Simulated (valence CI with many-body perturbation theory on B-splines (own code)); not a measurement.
## Hyperfine factors and g values of Bk XXXIII

Computed by relativistic CI+MBPT: five valence electrons over a frozen Dirac-Fock core [Kr] 4d10 4f14, radial functions for each j: 9 s, 9 p, 8 d, 6 f, 3 g, 1 h, with the one-electron correlation potential Σ1 (screened to all orders), the two-electron term Σ2, the three-electron term Σ3, Breit, model QED; selected single and double excitations, second order for the rest (own B-spline code, finite nucleus).

No measured spectrum was set against this ion. As an estimate, large intervals hold to a few tenths of a per cent, small ones and those within an open d or f shell to about a per cent. The list stops below the first excitations out of the core.

A/g_I is the dipole constant over the nuclear g factor μ/I (μ in nuclear magnetons, uniformly magnetised nucleus), B/Q the quadrupole constant per barn. Both hold the static response of the core; the bare values leave it out. Large factors of s and p1/2 electrons are usually good to 5 to 10 %; those of open d and f shells near neutrality can be off by tens of per cent, and small factors of p3/2, d and f electrons come from cancelling terms and can be off by a factor of two or in sign, in half-filled shells by more. B is blank for J = 1/2, where it vanishes, and for nearly pure S terms. Energies count from the lowest level.

Levels are named by their leading jj configuration (3d3/2^4 stands for four electrons in 3d with j = 3/2), which in mixed levels can hold well under half, so a name can repeat and another be missing.

```json
{"Level": "(5s^2 5p1/2^2 5p3/2) J=3/2", "E (eV)": "0.00", "g": "1.352", "A/g_I (MHz)": "37900", "A/g_I bare": "34600", "B/Q (MHz/b)": "84300", "B/Q bare": "80100"}
{"Level": "(5s^2 5p1/2 5p3/2^2) J=3/2", "E (eV)": "94.88", "g": "1.462", "A/g_I (MHz)": "-84000", "A/g_I bare": "-83000", "B/Q (MHz/b)": "8440", "B/Q bare": "8060"}
{"Level": "(5s^2 5p1/2 5p3/2^2) J=5/2", "E (eV)": "98.49", "g": "1.197", "A/g_I (MHz)": "162000", "A/g_I bare": "154000", "B/Q (MHz/b)": "37.7", "B/Q bare": "66.0"}
{"Level": "(5s^2 5p1/2 5p3/2^2) J=1/2", "E (eV)": "103.16", "g": "0.661", "A/g_I (MHz)": "655000", "A/g_I bare": "630000", "B/Q (MHz/b)": "", "B/Q bare": ""}
{"Level": "(5s^2 5p1/2^2 5d3/2) J=3/2", "E (eV)": "119.98", "g": "0.788", "A/g_I (MHz)": "18200", "A/g_I bare": "17400", "B/Q (MHz/b)": "14100", "B/Q bare": "12600"}
{"Level": "(5s^2 5p1/2^2 5d5/2) J=5/2", "E (eV)": "141.88", "g": "1.211", "A/g_I (MHz)": "14000", "A/g_I bare": "13200", "B/Q (MHz/b)": "6820", "B/Q bare": "5270"}
{"Level": "(5s 5p1/2^2 5p3/2^2) J=5/2", "E (eV)": "172.79", "g": "1.469", "A/g_I (MHz)": "390000", "A/g_I bare": "373000", "B/Q (MHz/b)": "24600", "B/Q bare": "23500"}
{"Level": "(5s 5p1/2^2 5p3/2^2) J=1/2", "E (eV)": "182.59", "g": "2.070", "A/g_I (MHz)": "1810000", "A/g_I bare": "1740000", "B/Q (MHz/b)": "", "B/Q bare": ""}
{"Level": "(5s 5p1/2^2 5p3/2^2) J=3/2", "E (eV)": "183.55", "g": "1.183", "A/g_I (MHz)": "-306000", "A/g_I bare": "-297000", "B/Q (MHz/b)": "-16500", "B/Q bare": "-15800"}
{"Level": "(5s^2 5p3/2^3) J=3/2", "E (eV)": "198.75", "g": "1.314", "A/g_I (MHz)": "39500", "A/g_I bare": "36400", "B/Q (MHz/b)": "-93200", "B/Q bare": "-88600"}
```

Cost: the run behind this took 2.9 min on one thread of Arm Neoverse V1. The host was shared, so the time is rough.
